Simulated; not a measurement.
`C[CH2][GeH2][Cl]` + HBr → `[Cl][GeH2][Br]` + `CC` at 500 K and 1 bar (ligand exchange at a Ge–C bond).

Isolated molecules relaxed with PBE0-D4/def2-TZVP; ΔE leaves out vibrations. CCSD(T)/CBS adds triple-zeta CCSD(T) − MP2 to the extrapolated MP2 energy (def2 sets, frozen cores). This one scheme is used for every species. For Br, Ge outer-core shells are correlated without core-valence functions, which leaves a few kJ/mol of doubt a bond. Scalar relativity is left out up to krypton. One conformer a species, not always the lowest.

```json
{"species": "`C[CH2][GeH2][Cl]`", "CCSD(T)/CBS energy (Eh)": "-2616.25437", "H − E (kJ/mol)": "261.3", "S (J/(mol·K))": "405.9"}
{"species": "HBr", "CCSD(T)/CBS energy (Eh)": "-2573.91920", "H − E (kJ/mol)": "30.5", "S (J/(mol·K))": "213.7"}
{"species": "`[Cl][GeH2][Br]`", "CCSD(T)/CBS energy (Eh)": "-5110.48619", "H − E (kJ/mol)": "78.2", "S (J/(mol·K))": "357.4"}
{"species": "`CC`", "CCSD(T)/CBS energy (Eh)": "-79.71954", "H − E (kJ/mol)": "220.5", "S (J/(mol·K))": "259.9"}
```

H − E and S are ideal-gas, rigid-rotor, harmonic terms from PBE0-D4/def2-TZVP, for one conformer and one mirror image of each species. 1 Eh = 2625.50 kJ/mol, R = 8.31446 J/(mol·K).

By hand: ΔE, ΔH, ΔS and ΔG.

ΔE = (-5110.48619) + (-79.71954) − (-2616.25437) − (-2573.91920) = -0.03216 Eh = -84.4 kJ/mol. Δ(H − E) = 78.2 + 220.5 − 261.3 − 30.5 = 6.9, so ΔH = -77.5 kJ/mol. ΔS = 357.4 + 259.9 − 405.9 − 213.7 = -2.3 J/(mol·K). ΔG = -77.5 − 500 × (-2.3)/1000 = -76.3 kJ/mol.

By hand: the equilibrium constant, and the temperature at which ΔG would vanish if ΔH and ΔS stayed fixed.

log₁₀ K = −ΔG/(RT ln 10) = 8.0. ΔG = 0 at ΔH/ΔS = 33696 K, far beyond where these terms or the molecules hold.

The number of gas molecules stays the same, so ΔS is small and ΔH decides. A doubt of 5 kJ/mol in ΔE shifts log₁₀ K by 0.5 here. Other conformers and mirror images would add mixing entropy, several J/(mol·K) or more a flexible species. These are equilibria of isolated gas molecules and say nothing of rates. Largest T1 diagnostic: 0.010 (customary marks: 0.02 for closed shells, 0.045 for open ones).

Wall times of runs on species here (2 to 11 atoms): PBE0-D4/def2-TZVP relaxation (4 runs), 2.5 to 18 s each; PBE0-D4/def2-TZVP vibrational analysis (4 runs), 3.5 s to 2.3 min each. They ran on 2 to 4 threads of AMD EPYC 7R13 (where recorded). Some hosts were shared, and the program was a development build.
